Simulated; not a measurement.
Reactions of `[F][InH2]`.

Computed with an electronic-structure code on PBE0-D4/def2-TZVP structures; ΔE is electronic, products minus reactants. CCSD(T)/CBS adds triple-zeta CCSD(T) − MP2 to the extrapolated MP2 energy (def2 sets, frozen cores). This one scheme is used for every species. def2 core potentials past Kr. For In, Sc, Se outer-core shells are correlated without core-valence functions, which leaves a few kJ/mol of doubt a bond. Scalar relativity is left out up to krypton. Each species was taken in one conformer, which may not be the lowest. Close contacts that the SMILES don't draw, and that count in the energies: Cl···Al 2.53 Å in `[AlH2][CH2]C(Cl)Cl`.

(1) Order these by ΔE at CCSD(T)/CBS, lowest first. (An estimate is asked.)
A. `[F][InH2]` + `[F][Sc]([Cl])[O][SiH3]` → `[SiH3][O][InH2]` + `[F][Sc]([F])[Cl]`
B. `[F][InH2]` + H₂O → `[OH][InH2]` + H–F
C. `[F][InH2]` + `[SiH3][O][In]([SH])[Cl]` → `[SH][InH2]` + `[F][In]([Cl])[O][SiH3]`
D. `[F][InH2]` + `N=C(S)S` → `[F][InH][SH]` + `N=CS`
E. `[F][InH2]` + `[AlH2][CH2]C(Cl)Cl` → `[AlH2][CH2][InH2]` + `FC(Cl)Cl`
F. `[F][InH2]` + `NC(O)=[Se]` → `[NH2][InH2]` + `OC(F)=[Se]`
G. `[F][InH2]` + HCl → `[Cl][InH2]` + H–F
H. `[F][InH2]` + `OC1NCS1` → `[OH][InH][F]` + `C1NCS1`

Largest T1 diagnostic: 0.017, for `[OH][InH][F]`.

Answers

(1) D (-32.1 kcal/mol), H (-19.1 kcal/mol), G (-13.4 kcal/mol), A (-0.7 kcal/mol), C (+5.6 kcal/mol), B (+8.4 kcal/mol), F (+31.0 kcal/mol), E (+33.9 kcal/mol).

Wall-clock times of runs on species here: PBE0-D4/def2-TZVP vibrational analysis (20 runs), 0.8 s to 2.3 min each. They ran on 2 to 4 threads of various AMD EPYC, Arm Neoverse and Intel Xeon processors (where recorded), plus one NVIDIA H100 GPU for one of the runs. Some shared hosts and GPUs; development build.
